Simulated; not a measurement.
Cf3+, 95 electrons, occupied as [Rn] 5f9. Method: Dirac Kohn-Sham, PBE, spin-unpolarised, spherical densities, finite nucleus; open shells fill j = l - 1/2 first; Fermi nuclear charge, rms radius 5.84 fm (estimated from 0.836 A^(1/3) + 0.57 fm); computed with a radial shooting solver on a logarithmic mesh with Libxc functionals.

Radial electron density D(r) = 4 pi r^2 rho(r):

```
   r/bohr * D(r) (the largest magnitude, 192, reaches the edge; | marks zero)
 0.001428 |             *
  0.00192 |                   *
 0.002581 |                         *
 0.003443 |                                *
 0.004629 |                                       *
 0.006223 |                                           *
   0.0083 |                                            *
  0.01116 |                                          *
    0.015 |                                       *
  0.02001 |                                        *
   0.0269 |                                               *
  0.03617 |                                                      *
  0.04824 |                                                   *
  0.06486 |                                            *
   0.0872 |                                                 *
   0.1163 |                                                     *
   0.1564 |                                       *
   0.2102 |                                   *
   0.2804 |                                       *
    0.377 |                        *
   0.5069 |             *
    0.676 |            *
   0.9089 |       *
    1.222 |    *
     1.63 |  *
    2.191 |*
    2.946 *
    3.929 *
    5.283 *
```

D(r) has 4 maxima, at r = 0.00779, 0.0383, 0.108, 0.263 bohr, and minima at 0.0165, 0.0675, 0.189 bohr, inside which lie 2.11, 10.82, 30.27 electrons.

The run behind this took 0.16 s on one thread (processor not recorded).
